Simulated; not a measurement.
Reactions of CHF₂NSi (`N#C[SiH](F)F`).

Computed with an electronic-structure code on PBE0-D4/def2-TZVP structures; ΔE is electronic, products minus reactants. CBS: MP2 limit from def2 TZ/QZ plus the TZ coupled-cluster correction, frozen cores. Small cases extrapolate CCSD(T) itself. Double bonds are as drawn, so ΔE can hold a change between cis and trans. Functionals use def2-TZVPP. B3LYP here is the variant with VWN-RPA as its local correlation; programs differ in this. Open shells (•) are unrestricted, without spin–orbit coupling. One conformer a species, not always the lowest.

```
                                                                       reaction  CCSD(T)/CBS(def2) (kJ/mol)
                                    `N#C[SiH](F)F` + NH₃ → `N[SiH](F)F` + `C#N`                         -47
                    `N#C[SiH](F)F` + `CO[SiH2]S` → `CO[SiH2]S[SiH](F)F` + `C#N`                         -44
                               `N#C[SiH](F)F` + `[CH3]`• → `N#C[Si](F)F`• + CH₄                           ?
                                 `N#C[SiH](F)F` + CH₃OH → `CO[SiH](F)C#N` + H–F                          23
                      `N#C[SiH](F)F` + `O[SiH2]F` → `F[SiH2]O[SiH](F)F` + `C#N`                        -109
`N#C[SiH](F)F` + `[SiH3]/C=C\[SiH2]Cl` → `F[SiH](F)/C=C\[SiH3]` + `N#C[SiH2]Cl`                           ?
                    `N#C[SiH](F)F` + `BO[SiH2]F` → `F[SiH2]O[SiH](F)F` + `BC#N`                         -24
                                `N#C[SiH](F)F` + `C=N` → `C=N[SiH](F)F` + `C#N`                         -25
                                    `N#C[SiH](F)F` + H₂O → `O[SiH](F)F` + `C#N`                         -91
                   `N#C[SiH](F)F` + `C[SiH](N)N` → `C[SiH](N)NC#N` + `F[SiH2]F`                           ?
```

Q: Fill in the missing values. (Estimate.)

A: The calculation gave: `N#C[SiH](F)F` + `[CH3]`• → `N#C[Si](F)F`• + CH₄: -35.4 kJ/mol; `N#C[SiH](F)F` + `[SiH3]/C=C\[SiH2]Cl` → `F[SiH](F)/C=C\[SiH3]` + `N#C[SiH2]Cl`: -6.9 kJ/mol; `N#C[SiH](F)F` + `C[SiH](N)N` → `C[SiH](N)NC#N` + `F[SiH2]F`: +63.1 kJ/mol.

Largest T1 diagnostic: 0.016, for `N#C[Si](F)F`•.

Extrapolated directly: `N#C[SiH](F)F` + NH₃ → `N[SiH](F)F` + `C#N`.

Wall-clock times of runs on species here (2 to 13 atoms): PBE0-D4/def2-TZVPP single point (26 runs), 0.15 to 4.5 s each on 2 to 4 threads, plus one NVIDIA H100 GPU for 2 of the runs; PBE0-D4/def2-TZVP vibrational analysis (22 runs), 0.8 s to 2.8 min each on 2 to 4 threads, plus one NVIDIA H100 GPU for one of the runs. They ran on various AMD EPYC, Arm Neoverse and Intel Xeon processors (where recorded). Some hosts and some GPUs were shared, so the times are rough. The program was a development build.
